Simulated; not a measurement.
Numerical settings for the thorium ion Th3+, [Rn] 5f1. All-electron calculation, scalar-relativistic Kohn-Sham, PBEsol, spin-polarised, spherical densities, point nucleus; open shells are filled with parallel spins first (spin-orbit coupling, left out, can overturn this in heavy ions). Program: a radial shooting solver on a logarithmic mesh with Libxc functionals. The defaults (mesh step 0.008 in ln r, mesh end at 40 bohr or more with all orbitals vanishing there, Anderson mixing 0.5 over 9 steps, residual threshold near 1e-9 with the energy settled to 1e-9 hartree or 1e-11 of itself, here a cap of 95 iterations) give E = -26439.741 hartree and 5f at -22.982 eV in 15 iterations. Run on one thread of a shared host, so times are rough (Arm Neoverse V2): 0.34 s of CPU time, 0.34 s wall, 15 iterations on 2546 mesh points. Changes against that run (0 stands for a change within the tolerance of the run):

setting	iterations	converged	E (mhartree)	e(5f) (meV)	CPU (s)
mesh step in ln r 0.12	4	no	diverged	-	0.02
mesh step in ln r 0.02	15	yes	+0.00157	0	0.15
mesh step in ln r 0.003	15	yes	0	0	0.89
mesh end (bohr) 3	14	yes	+1.13e+03	+9.09e+03	0.3
mesh end (bohr) 8	15	yes	+0.00549	+0.574	0.33
residual threshold 1e-13	22	yes	0	0	0.4
residual threshold 0.1	11	yes	0	+0.0441	0.29
mixing 1	12	yes	0	0	0.28
linear mixing, mixing 0.2	88	yes	0	0	1.5
linear mixing, mixing 0.8	44	yes	0	0	0.9
mixing history 20	17	yes	0	0	0.37
iteration cap 8	8	no	+0.0107	+4.3	0.22

Settings that end as converged yet miss the energy by more than 1 mhartree: mesh end (bohr) 3 (+1.13 hartree). A mesh that ends early acts as a hard wall.
